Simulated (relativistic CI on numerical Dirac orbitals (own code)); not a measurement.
**Calculated levels, Rf XLIV**

These numbers are calculated, not measured: Dirac-Coulomb-Breit CI, separate exchange-only KLI orbitals for each configuration, model QED (radiative potential, 1s self-energy scaled to tabulated hydrogen-like ionisation energies), unscaled Slater integrals (own radial code, finite nucleus).

Configuration list (outside the closed core [Kr]): 4d¹⁰4f¹⁴5s, 4d¹⁰4f¹⁴5p, 4d¹⁰4f¹⁴5d, 4d¹⁰4f¹³5s², 4d¹⁰4f¹⁴5f, 4d¹⁰4f¹⁴5g, 4d¹⁰4f¹³5s5p, 4d¹⁰4f¹⁴6s, 4d¹⁰4f¹³5s5d, 4d⁹4f¹⁴5s², 4d¹⁰4f¹⁴6p, 4d¹⁰4f¹³5s5f, 4d¹⁰4f¹⁴6d, 4d⁹4f¹⁴5s5p, 4d¹⁰4f¹³5s6s, 4d¹⁰4f¹⁴6f, 4d¹⁰4f¹³5s5g. Double excitations out of closed p, d and f shells are left out; levels of such configurations are missing from the list, as are those of other unlisted configurations, and high levels can miss mixing partners.

The lowest level is 4d¹⁰4f¹⁴5s ²S1/2, with 100 % of that term; Hund's rules for 4d¹⁰4f¹⁴5s give ²S with J = 1/2, in agreement.

```csv
No.,Configuration,Term,J,E (10³ cm⁻¹),%,Next component (%),Landé g,jj configuration (%)
1,4d¹⁰4f¹⁴5s,²S,1/2,0.0,100,,1.996,5s (100)
2,4d¹⁰4f¹⁴5p,²P°,1/2,764.7,100,,0.660,5p1/2 (100)
3,4d¹⁰4f¹⁴5p,²P°,3/2,2126.8,100,,1.330,5p3/2 (100)
4,4d¹⁰4f¹³5s²,²F°,7/2,2456.7,100,,1.135,4f7/2^7 (100)
5,4d¹⁰4f¹³5s²,²F°,5/2,2653.5,100,,0.849,4f5/2^5 4f7/2^8 (100)
6,4d¹⁰4f¹³5s5p,⁴D,7/2,3133.9,32,26 ⁴F,1.179,4f7/2^7 5s 5p1/2 (100)
7,4d¹⁰4f¹³5s5p,²G,9/2,3190.7,40,34 ⁴G,1.182,4f7/2^7 5s 5p1/2 (100)
8,4d¹⁰4f¹³5s5p,²G,7/2,3191.4,33,27 ⁴D,1.111,4f7/2^7 5s 5p1/2 (99)
9,4d¹⁰4f¹³5s5p,²D,5/2,3193.7,38,26 ²F,1.083,4f7/2^7 5s 5p1/2 (99)
10,4d¹⁰4f¹⁴5d,²D,3/2,3295.5,99,1 4d¹⁰4f¹³5s5p ²D,0.794,5d3/2 (99)
11,4d¹⁰4f¹³5s5p,⁴G,5/2,3332.7,55,16 ²F,0.770,4f5/2^5 4f7/2^8 5s 5p1/2 (100)
12,4d¹⁰4f¹³5s5p,²G,7/2,3389.3,42,31 ⁴G,0.987,4f5/2^5 4f7/2^8 5s 5p1/2 (100)
13,4d¹⁰4f¹³5s5p,²D,5/2,3392.8,29,26 ²F,0.983,4f5/2^5 4f7/2^8 5s 5p1/2 (99)
14,4d¹⁰4f¹³5s5p,⁴F,3/2,3397.1,46,40 ²D,0.657,4f5/2^5 4f7/2^8 5s 5p1/2 (99)
15,4d¹⁰4f¹⁴5d,²D,5/2,3541.7,100,,1.196,5d5/2 (100)
16,4d¹⁰4f¹³5s5p,⁴G,11/2,4504.9,100,,1.267,4f7/2^7 5s 5p3/2 (100)
17,4d¹⁰4f¹³5s5p,²D,3/2,4520.1,73,24 ⁴D,0.875,4f7/2^7 5s 5p3/2 (99)
18,4d¹⁰4f¹³5s5p,⁴D,5/2,4525.0,39,30 ²F,1.145,4f7/2^7 5s 5p3/2 (99)
19,4d¹⁰4f¹³5s5p,²F,7/2,4532.9,34,28 ⁴F,1.220,4f7/2^7 5s 5p3/2 (100)
20,4d¹⁰4f¹³5s5p,⁴F,9/2,4533.9,56,27 ²G,1.240,4f7/2^7 5s 5p3/2 (100)
21,4d¹⁰4f¹³5s5p,²D,5/2,4619.8,69,19 ²F,1.118,4f7/2^7 5s 5p3/2 (99)
22,4d¹⁰4f¹³5s5p,²G,9/2,4626.5,72,14 ⁴G,1.144,4f7/2^7 5s 5p3/2 (99)
23,4d¹⁰4f¹³5s5p,²F,7/2,4648.5,69,16 ²G,1.120,4f7/2^7 5s 5p3/2 (99)
24,4d¹⁰4f¹³5s5p,⁴D,1/2,4689.7,100,,-0.014,4f5/2^5 4f7/2^8 5s 5p3/2 (100)
25,4d¹⁰4f¹³5s5p,⁴D,3/2,4706.9,61,25 ⁴F,0.938,4f5/2^5 4f7/2^8 5s 5p3/2 (99)
26,4d¹⁰4f¹³5s5p,²G,9/2,4716.0,61,35 ⁴G,1.135,4f5/2^5 4f7/2^8 5s 5p3/2 (99)
27,4d¹⁰4f¹³5s5p,⁴F,5/2,4726.9,49,20 ⁴D,1.057,4f5/2^5 4f7/2^8 5s 5p3/2 (99)
28,4d¹⁰4f¹³5s5p,⁴F,7/2,4731.1,32,28 ⁴G,1.097,4f5/2^5 4f7/2^8 5s 5p3/2 (100)
29,4d¹⁰4f¹³5s5p,²D,3/2,4813.0,73,25 ⁴F,0.695,4f5/2^5 4f7/2^8 5s 5p3/2 (99)
30,4d¹⁰4f¹³5s5p,²G,7/2,4826.2,70,16 ²F,0.950,4f5/2^5 4f7/2^8 5s 5p3/2 (100)
31,4d¹⁰4f¹³5s5p,²F,5/2,4844.1,70,13 ⁴G,0.874,4f5/2^5 4f7/2^8 5s 5p3/2 (99)
32,4d¹⁰4f¹⁴5f,²F°,5/2,4963.1,100,,0.853,5f5/2 (100)
33,4d¹⁰4f¹⁴5f,²F°,7/2,5029.4,100,,1.140,5f7/2 (100)
34,4d¹⁰4f¹³5s5d,⁴P°,5/2,5701.6,62,28 ⁴D°,1.476,4f7/2^7 5s 5d3/2 (98)
35,4d¹⁰4f¹³5s5d,²H°,9/2,5729.2,50,34 ⁴H°,0.966,4f7/2^7 5s 5d3/2 (100)
36,4d¹⁰4f¹³5s5d,²P°,3/2,5734.0,42,19 ⁴D°,1.211,4f7/2^7 5s 5d3/2 (98)
37,4d¹⁰4f¹³5s5d,⁴F°,7/2,5739.1,39,29 ⁴D°,1.208,4f7/2^7 5s 5d3/2 (99)
38,4d¹⁰4f¹³5s5d,²H°,11/2,5745.0,45,44 ⁴H°,1.124,4f7/2^7 5s 5d3/2 (98)
39,4d¹⁰4f¹³5s5d,²F°,5/2,5760.4,33,26 ²D°,1.023,4f7/2^7 5s 5d3/2 (98)
40,4d¹⁰4f¹³5s5d,⁴G°,9/2,5766.8,30,29 ²G°,1.159,4f7/2^7 5s 5d3/2 (98)
41,4d¹⁰4f¹³5s5d,²G°,7/2,5770.7,40,23 ²F°,1.027,4f7/2^7 5s 5d3/2 (98)
42,4d¹⁰4f¹⁴6s,²S,1/2,5845.6,100,,1.998,6s (100)
43,4d¹⁰4f¹³5s5d,⁴H°,7/2,5917.7,84,13 ²G°,0.702,4f5/2^5 4f7/2^8 5s 5d3/2 (99)
44,4d¹⁰4f¹³5s5d,²D°,3/2,5927.0,24,21 ⁴D°,1.095,4f5/2^5 4f7/2^8 5s 5d3/2 (92)
45,4d¹⁰4f¹³5s5d,⁴D°,1/2,5940.5,55,24 ²P°,0.693,4f5/2^5 4f7/2^8 5s 5d3/2 (76)
```

Energies count from the lowest computed level; ° marks odd parity. Filled j subshells are mostly left out of the jj labels.

The mean weight of the leading LS term, summed over parents, in these 45 levels is 63 %, and that of the leading jj configuration (from the same eigenvectors) 99 %, so jj coupling describes them better and the LS labels are nominal.

At this charge energies of transitions that change n are usually good to better than 1 %, and those within a shell (Δn = 0) to a few per cent.

LS names give the leading component of a level, which can be under half, so a name can repeat, a term be missing and a line seem to break the LS rules.

Run time: the run behind this needed 1.3 s of wall time on one thread of Arm Neoverse V1. The host was shared, so the time is rough.
